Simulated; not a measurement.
Results of a calculation; reference values are marked as such.
Species: Fm4+. Configuration: [Rn] 5f10 (the NIST ground configuration). Code: a radial shooting solver on a logarithmic mesh with Libxc functionals. Model: Dirac Kohn-Sham, PBE, spin-unpolarised, spherical densities, finite nucleus; open shells fill j = l - 1/2 first; Fermi nuclear charge, rms radius 5.89 fm (estimated from 0.836 A^(1/3) + 0.57 fm).

Unscreened Slater integrals over Kohn-Sham orbitals (cm^-1). Large and small components are both included.

\begin{tabular}{lr}
integral & value \\ \hline
F0(5f7/2,5f7/2) & 191520 \\
F2(5f7/2,5f7/2) & 95693 \\
F4(5f7/2,5f7/2) & 62717 \\
F6(5f7/2,5f7/2) & 46140 \\
F0(5f7/2,5f5/2) & 193900 \\
F2(5f7/2,5f5/2) & 96902 \\
F4(5f7/2,5f5/2) & 63536 \\
G2(5f7/2,5f5/2) & 96736 \\
G4(5f7/2,5f5/2) & 63447 \\
G6(5f7/2,5f5/2) & 46693 \\
F0(5f7/2,6p3/2) & 144600 \\
F2(5f7/2,6p3/2) & 61421 \\
G2(5f7/2,6p3/2) & 36324 \\
G4(5f7/2,6p3/2) & 27511 \\
F0(5f7/2,6p1/2) & 161830 \\
G4(5f7/2,6p1/2) & 39197 \\
F0(5f5/2,5f5/2) & 196380 \\
F2(5f5/2,5f5/2) & 98234 \\
F4(5f5/2,5f5/2) & 64458 \\
F0(5f5/2,6p3/2) & 145470 \\
F2(5f5/2,6p3/2) & 60701 \\
G2(5f5/2,6p3/2) & 34587 \\
G4(5f5/2,6p3/2) & 26398 \\
F0(5f5/2,6p1/2) & 163100 \\
G2(5f5/2,6p1/2) & 51817 \\
F0(6p3/2,6p3/2) & 125790 \\
F2(6p3/2,6p3/2) & 69235 \\
F0(6p3/2,6p1/2) & 134610 \\
G2(6p3/2,6p1/2) & 67777 \\
F0(6p1/2,6p1/2) & 146730 \\
\end{tabular}

Cost: the run behind this took 0.32 s on one thread (processor not recorded).
